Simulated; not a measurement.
Clusters of 12 atoms, capped: PBE0-D4/def2-TZVP single points on relaxed structures, gas phase. Each cluster is the lowest isomer that a short search found in that spin, judged at the geometry's level, and lower ones may exist. Core potentials for Sn, no spin–orbit coupling. The structures are stationary points that may keep the symmetry of their start. Remarks come from the PBE and PBE0 runs and from stability tests at other levels; not every state was tested.

Q: Estimate the order by LUMO (eV), lowest first.
A. Ge5H7⁺ (singlet)
B. Sn4H8 (singlet)
C. C7H5⁺ (singlet)
D. Sn5H7⁺ (singlet)
E. Mg4H8 (singlet)
F. Si4H8 (singlet)

A: C (-8.30), A (-7.26), D (-6.84), B (-2.28), E (-1.64), F (-1.06).

In full:

```
species  atoms    state            geometry  HOMO (eV)  LUMO (eV)  gap (eV)  point group (within 0.1 Å)                        remarks
 Ge5H7⁺     12  singlet  r2SCAN-D4/def2-SVP     -10.93      -7.26      3.67                           –  restricted SCF unstable in HF
  C7H5⁺     12  singlet  r2SCAN-D4/def2-SVP     -12.67      -8.30      4.37                         C2v  restricted SCF unstable in HF
  Si4H8     12  singlet  r2SCAN-D4/def2-SVP      -7.41      -1.06      6.35                         D2d                              –
  Sn4H8     12  singlet     PBE-D4/def2-SVP      -6.20      -2.28      3.92                           –                              –
 Sn5H7⁺     12  singlet     PBE-D4/def2-SVP     -10.03      -6.84      3.20                           –  restricted SCF unstable in HF
  Mg4H8     12  singlet  r2SCAN-D4/def2-SVP      -6.98      -1.64      5.34                         C2v                              –
```

The gap (eV) runs from 3.20 (Sn5H7⁺) to 6.35 (Si4H8).

Wall times with 12 atoms in the input, where recorded: PBE0-D4/def2-TZVP single point (12 runs), 2 to 45 s each; r2SCAN-D4/def2-SVP relaxation (4 runs), 6 to 91 s each; PBE-D4/def2-SVP relaxation (2 runs), 49 s to 3.1 min each. They ran on 4 threads of various AMD EPYC, Arm Neoverse and Intel Xeon processors. Launch command of the longest: `dft run in.yaml --threads 4 --pin off --events-out ev --progress --plain --max-ram 4787MiB`. This isn't a like-for-like benchmark. The hosts were shared with other jobs. The program was a development build.
